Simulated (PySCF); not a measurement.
These are PBE-D3(BJ)/def2-TZVP run with PySCF values and carry that method's errors. All species are isolated molecules in the gas phase. Excitations are Tamm–Dancoff values on a coarser integration grid. The basis has no diffuse functions, so Rydberg states are missing or too high.

Reference species (SMILES): `F[SiH](F)F` (neutral, multiplicity 1).

- LUMO: 0.04 eV
- HOMO–LUMO gap: 9.62 eV
- S1 excitation (TDA): 9.99 eV

Changed species: `[Si](C)(F)(F)F` (X = methyl; the reference has X = H).

Q: Give the shifts of the LUMO, HOMO–LUMO gap and S1 excitation (TDA).

A: the LUMO falls by 0.11 eV, to -0.07 eV; the HOMO–LUMO gap drops by 0.78 eV, to 8.84 eV; the S1 excitation (TDA) drops by 0.87 eV, to 9.12 eV.
